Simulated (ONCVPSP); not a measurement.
**Debugging a pseudopotential input (Gd (Z = 64), ONCVPSP 4.0.1)**

Command:

```bash
oncvpspr.x < Gd.dat > Gd.out
```

Input:

```
# ATOM AND REFERENCE CONFIGURATION
# atsym  z   nc   nv     iexc    psfile
  Gd 64.00    9    5        4      upf
#
#   n    l    f
    1    0    2.00
    2    0    2.00
    2    1    6.00
    3    0    2.00
    3    1    6.00
    3    2   10.00
    4    0    2.00
    4    1    6.00
    4    2   10.00
    4    3    7.00
    5    0    2.00
    5    1    6.00
    5    2    1.00
    6    0    1.50
#
# PSEUDOPOTENTIAL AND OPTIMIZATION
# lmax
    3
#
#   l,   rc,      ep,       ncon, nbas, qcut
    0    2.25    0.00    1    7    4.70
    1    2.10    0.00    4    7    5.90
    2    2.95    0.00    3    8    6.40
    3    0.95    0.00    4    8   19.10
#
# LOCAL POTENTIAL
# lloc, lpopt,  rc(5),   dvloc0
    4    5    0.95    4.00
#
# VANDERBILT-KLEINMAN-BYLANDER PROJECTORs
# l, nproj, debl
    0    2    0.90
    1    2    2.10
    2    1    3.90
    3    2    1.60
#
# MODEL CORE CHARGE
# icmod, fcfact, rcfact
    0    0.00    0.00
#
# LOG DERIVATIVE ANALYSIS
# epsh1, epsh2, depsh
   -3.00    5.00    0.02
#
# OUTPUT GRID
# rlmax, drl
    6.00    0.01
#
# TEST CONFIGURATIONS
# ncnf
    4
# nvcnf
#   n    l    f
    5
    4    3    7.00
    5    0    2.00
    5    1    6.00
    5    2    1.00
    6    0    2.00
#
    5
    4    3    7.00
    5    0    2.00
    5    1    6.00
    5    2    1.00
    6    0    1.00
#
    5
    4    3    7.00
    5    0    2.00
    5    1    6.00
    5    2    1.00
    6    0    0.00
#
    5
    4    3    8.00
    5    0    2.00
    5    1    6.00
    5    2    0.00
    6    0    1.00
#
```

This is an input that runs to its end, with one change: ncon of l = 0 set to 1. The unchanged file is no sound one. Note: ghosts flagged at negative energy: s at -117.7 eV; GHOST(+) flagged for p3/2 at 77.5 eV, p1/2 at 98.0 eV. A true bound ghost makes a file unfit for plane-wave use.

Task: How does the run end?

Result: The program refuses the input: "test_data: must have 3 <= ncon <= 5, l= 0".

```
ONCVPSP  (Optimized Norm-Conservinng Vanderbilt PSeudopotential)
relativistic version 4.0.1

test_data: must have 3 <= ncon <= 5, l=   0
test_data: must have ncon+3 <= nbas <= ncon+5, l=   0
 for nproj=2
ERROR: test_data found   2 ERROR; stopping
```
